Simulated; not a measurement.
Reactions of GeH$_{6}$OSi, SMILES `O[SiH2][GeH3]`.

Gas-phase electronic energies from the program, PBE0-D4/def2-TZVP geometries. CBS: MP2 limit from def2 TZ/QZ plus the TZ coupled-cluster correction, frozen cores. This one scheme is used for every species, atoms too. No spin–orbit coupling; open shells (•) take unrestricted orbitals. Spin–orbit coupling would lower the free atoms: a little for O, Si; clearly for Ge. For Ga, Ge outer-core shells are correlated without core-valence functions, so the limit isn't a true one: a few kJ/mol of doubt a bond, and 10 to 20 or more in all where bonds break to atoms. Scalar relativity is left out up to krypton. One conformer a species, not always the lowest. Close contacts that the SMILES don't draw, and that count in the energies: Ga···O 2.32 Å in `C[CH](O)[GaH2]`; O···Ga 2.40 Å in `C[CH]([GaH2])O[SiH2][GeH3]`.

```json
{"reaction": "`O[SiH2][GeH3]` + `C=N` → `C=N[SiH2][GeH3]` + H₂O", "CCSD(T)/CBS(def2) (kJ/mol)": "44"}
{"reaction": "`O[SiH2][GeH3]` → `[OH][GeH2][SiH3]`", "CCSD(T)/CBS(def2) (kJ/mol)": "65"}
{"reaction": "`O[SiH2][GeH3]` + `NBO` → `OBN[SiH2]O` + GeH₄", "CCSD(T)/CBS(def2) (kJ/mol)": "-48"}
{"reaction": "`O[SiH2][GeH3]` + CH₃OH → `OC[SiH2]O` + GeH₄", "CCSD(T)/CBS(def2) (kJ/mol)": "24"}
{"reaction": "`O[SiH2][GeH3]` → `[OH][GeH3]` + `[SiH2]`", "CCSD(T)/CBS(def2) (kJ/mol)": "314"}
{"reaction": "`O[SiH2][GeH3]` → `[GeH3]`• + `O[SiH2]`•", "CCSD(T)/CBS(def2) (kJ/mol)": "?"}
{"reaction": "`O[SiH2][GeH3]` + `OC(O)=S` → `OC(=S)[O][GeH3]` + `O[SiH3]`", "CCSD(T)/CBS(def2) (kJ/mol)": "?"}
{"reaction": "`O[SiH2][GeH3]` → Ge• + 6 H• + O• + Si•", "CCSD(T)/CBS(def2) (kJ/mol)": "2726"}
{"reaction": "`O[SiH2][GeH3]` + `C[CH](O)[GaH2]` → `C[CH]([GaH2])O[SiH2][GeH3]` + H₂O", "CCSD(T)/CBS(def2) (kJ/mol)": "?"}
{"reaction": "`O[SiH2][GeH3]` + H₂S → `S[SiH2][GeH3]` + H₂O", "CCSD(T)/CBS(def2) (kJ/mol)": "20"}
```

Q: Fill in the missing values. (An estimate is asked.)

A: Computed: `O[SiH2][GeH3]` → `[GeH3]`• + `O[SiH2]`•: +326.0 kJ/mol; `O[SiH2][GeH3]` + `OC(O)=S` → `OC(=S)[O][GeH3]` + `O[SiH3]`: -21.5 kJ/mol; `O[SiH2][GeH3]` + `C[CH](O)[GaH2]` → `C[CH]([GaH2])O[SiH2][GeH3]` + H₂O: -9.5 kJ/mol.

Largest T1 diagnostic: 0.016, for `OC(O)=S`.

Wall-clock times of runs on species here (3 to 17 atoms): PBE0-D4/def2-TZVP relaxation (21 runs), 0.6 to 89 s each on 2 to 4 threads, plus one NVIDIA H100 GPU for 2 of the runs; PBE0-D4/def2-TZVP vibrational analysis (18 runs), 0.8 s to 4.4 min each on 2 to 4 threads, plus one NVIDIA H100 GPU for one of the runs. They ran on various AMD EPYC, Arm Neoverse and Intel Xeon processors (where recorded). Some hosts and some GPUs were shared, so the times are rough. The program was a development build.
